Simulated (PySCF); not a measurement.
C$_{4}$H$_{9}$KO, charge +2, singlet, geometry from GFN2-xTB of the parent state (such geometries of metal compounds can be far from the true shape) (a state made from the parent by changing its charge); BLYP/3-21G run with PySCF.

The PySCF input:
```python
from pyscf import gto, scf, dft

mol = gto.M(
    atom='''
K     1.421510    1.484991    0.735723
O    -0.312616    0.241030    0.766448
C    -0.616129   -0.600759   -0.248753
C     0.484044   -1.664851   -0.477299
C    -1.930818   -1.353731    0.085440
C    -0.835642    0.147465   -1.585497
H     0.195662   -2.369929   -1.252706
H     0.651502   -2.206419    0.450486
H     1.419720   -1.176156   -0.772860
H    -1.795003   -1.903156    1.011777
H    -2.205607   -2.040633   -0.710671
H    -2.724089   -0.627248    0.231583
H     0.090924    0.648671   -1.888708
H    -1.609560    0.898684   -1.448227
H    -1.140037   -0.535621   -2.374351
''',
    basis='3-21g',
    charge=2,
    spin=0,
    verbose=4,
)

mf = dft.RKS(mol)
mf.xc = 'blyp'
mf.kernel()
```

Problem. What does PySCF print? Leave out banner, timings and long lists.

Solution. 
```
PySCF version 2.14.0

[INPUT] verbose = 4
[INPUT] num. atoms = 15
[INPUT] num. electrons = 58
[INPUT] charge = 2
[INPUT] spin (= nelec alpha-beta = 2S) = 0
[INPUT] symmetry False subgroup None
[INPUT] Mole.unit = angstrom
[INPUT] Symbol           X                Y                Z      unit          X                Y                Z       unit  Magmom
[...]
nuclear repulsion = 317.443452871537
number of shells = 52
number of NR pGTOs = 141
number of NR cGTOs = 80
basis = 3-21g
ecp = {}

******** <class 'pyscf.dft.rks.RKS'> ********
method = RKS
initial guess = minao
damping factor = 0
level_shift factor = 0
DIIS = <class 'pyscf.scf.diis.CDIIS'>
diis_start_cycle = 1
diis_space = 8
diis_damp = 0
SCF conv_tol = 1e-09
SCF conv_tol_grad = None
SCF max_cycles = 50
direct_scf = True
direct_scf_tol = 1e-13
XC library pyscf.dft.libxc version 7.1.2
    S. Lehtola, C. Steigemann, M. J. T. Oliveira, and M. A. L. Marques,  SoftwareX 7, 1–5 (2018)
XC functionals = blyp
    A. D. Becke,  Phys. Rev. A 38, 3098 (1988)
    C. Lee, W. Yang, and R. G. Parr,  Phys. Rev. B 37, 785 (1988)
    B. Miehlich, A. Savin, H. Stoll, and H. Preuss,  Chem. Phys. Lett. 157, 200 (1989)
radial grids:
    Treutler-Ahlrichs [JCP 102, 346 (1995); DOI:10.1063/1.469408] (M4) radial grids

becke partition: Becke, JCP 88, 2547 (1988); DOI:10.1063/1.454033
pruning grids: <function nwchem_prune>
grids dens level: 3
symmetrized grids: False
atomic radii adjust function: <function treutler_atomic_radii_adjust>
small_rho_cutoff = 0
Set gradient conv threshold to 3.16228e-05
Initial guess from minao.
tot grids = 178872
init E= -828.28189723977
[...]
cycle= 1 E= -827.722023781465  delta_E= 0.56  |g|= 0.652  |ddm|= 3.38
[...]
cycle= 2 E= -827.093296916601  delta_E= 0.629  |g|= 1.72  |ddm|= 2.94
[...]
cycle= 3 E= -827.703352041032  delta_E= -0.61  |g|= 0.592  |ddm|= 1.75
[...]
cycle= 4 E= -827.741538354692  delta_E= -0.0382  |g|= 0.532  |ddm|= 2.17
[...]
cycle= 5 E= -827.794324663806  delta_E= -0.0528  |g|= 0.208  |ddm|= 2.22
[...]
cycle= 6 E= -827.797446950939  delta_E= -0.00312  |g|= 0.269  |ddm|= 2.12
[...]
cycle= 7 E= -827.810421679925  delta_E= -0.013  |g|= 0.159  |ddm|= 0.164
[...]
cycle= 8 E= -827.794378020802  delta_E= 0.016  |g|= 0.198  |ddm|= 2.15
[...]
cycle= 9 E= -827.795143917174  delta_E= -0.000766  |g|= 0.193  |ddm|= 0.0131
[...]
cycle= 10 E= -827.810078257909  delta_E= -0.0149  |g|= 0.162  |ddm|= 2.12
[...]
cycle= 11 E= -827.813011849087  delta_E= -0.00293  |g|= 0.135  |ddm|= 0.663
[...]
cycle= 12 E= -827.804829171266  delta_E= 0.00818  |g|= 0.162  |ddm|= 1.87
[...]
cycle= 13 E= -827.812226719302  delta_E= -0.0074  |g|= 0.134  |ddm|= 2.03
[...]
cycle= 14 E= -827.812570480562  delta_E= -0.000344  |g|= 0.128  |ddm|= 1.39

WARN: HOMO -0.636100926621678 == LUMO -0.635593841955605

cycle= 15 E= -827.799927076223  delta_E= 0.0126  |g|= 0.167  |ddm|= 2.14
[...]
cycle= 16 E= -827.813080581715  delta_E= -0.0132  |g|= 0.133  |ddm|= 2.03
[...]
cycle= 17 E= -827.797938093571  delta_E= 0.0151  |g|= 0.185  |ddm|= 1.99
[...]
cycle= 18 E= -827.797906273145  delta_E= 3.18e-05  |g|= 0.186  |ddm|= 0.0125
[...]
cycle= 19 E= -827.813423336779  delta_E= -0.0155  |g|= 0.124  |ddm|= 2.13
[...]
cycle= 20 E= -827.813237500245  delta_E= 0.000186  |g|= 0.13  |ddm|= 0.232
[...]
cycle= 21 E= -827.810860256328  delta_E= 0.00238  |g|= 0.146  |ddm|= 0.461
[...]
cycle= 22 E= -827.811028894613  delta_E= -0.000169  |g|= 0.146  |ddm|= 0.0752
[...]
cycle= 23 E= -827.808865818137  delta_E= 0.00216  |g|= 0.168  |ddm|= 0.0795
[...]
cycle= 24 E= -827.788864166584  delta_E= 0.02  |g|= 0.238  |ddm|= 2.15
[...]
cycle= 25 E= -827.787197079948  delta_E= 0.00167  |g|= 0.248  |ddm|= 0.0976
[...]
cycle= 26 E= -827.792255186997  delta_E= -0.00506  |g|= 0.214  |ddm|= 0.17
[...]
cycle= 27 E= -827.785186438759  delta_E= 0.00707  |g|= 0.258  |ddm|= 0.0828
[...]
cycle= 28 E= -827.788352496034  delta_E= -0.00317  |g|= 0.239  |ddm|= 0.0856
[...]
cycle= 29 E= -827.797974350758  delta_E= -0.00962  |g|= 0.245  |ddm|= 2.16
[...]
cycle= 30 E= -827.802717487727  delta_E= -0.00474  |g|= 0.216  |ddm|= 0.0602
[...]
cycle= 31 E= -827.797344470499  delta_E= 0.00537  |g|= 0.248  |ddm|= 0.113
[...]
cycle= 32 E= -827.794843102031  delta_E= 0.0025  |g|= 0.263  |ddm|= 0.0526
[...]
cycle= 33 E= -827.795977573249  delta_E= -0.00113  |g|= 0.258  |ddm|= 0.0933
[...]
cycle= 34 E= -827.789657754794  delta_E= 0.00632  |g|= 0.233  |ddm|= 2.17
[...]
cycle= 35 E= -827.782861732854  delta_E= 0.0068  |g|= 0.271  |ddm|= 0.143
[...]
cycle= 36 E= -827.783586661406  delta_E= -0.000725  |g|= 0.267  |ddm|= 0.0487
[...]
cycle= 37 E= -827.785335986  delta_E= -0.00175  |g|= 0.258  |ddm|= 0.0311
[...]
cycle= 38 E= -827.793096792635  delta_E= -0.00776  |g|= 0.216  |ddm|= 0.295
[...]
cycle= 39 E= -827.794983249401  delta_E= -0.00189  |g|= 0.204  |ddm|= 0.109
[...]
cycle= 40 E= -827.804739820801  delta_E= -0.00976  |g|= 0.21  |ddm|= 2.12
[...]
cycle= 41 E= -827.809687355742  delta_E= -0.00495  |g|= 0.165  |ddm|= 0.0719
[...]
cycle= 42 E= -827.812435866378  delta_E= -0.00275  |g|= 0.143  |ddm|= 0.28
[...]
cycle= 43 E= -827.800063389058  delta_E= 0.0124  |g|= 0.185  |ddm|= 2.02
[...]
cycle= 44 E= -827.795320564033  delta_E= 0.00474  |g|= 0.192  |ddm|= 0.939
[...]
cycle= 45 E= -827.810488826712  delta_E= -0.0152  |g|= 0.157  |ddm|= 2.15
[...]
cycle= 46 E= -827.79426303197  delta_E= 0.0162  |g|= 0.203  |ddm|= 2.12
[...]
cycle= 47 E= -827.798045696981  delta_E= -0.00378  |g|= 0.178  |ddm|= 0.167
[...]
cycle= 48 E= -827.811357424912  delta_E= -0.0133  |g|= 0.148  |ddm|= 2.13
[...]
cycle= 49 E= -827.811121890191  delta_E= 0.000236  |g|= 0.151  |ddm|= 0.0242
[...]
cycle= 50 E= -827.809360747163  delta_E= 0.00176  |g|= 0.166  |ddm|= 0.0282
SCF not converged.
SCF energy = -827.809360747163
```

The run did not converge; its last values are not results.
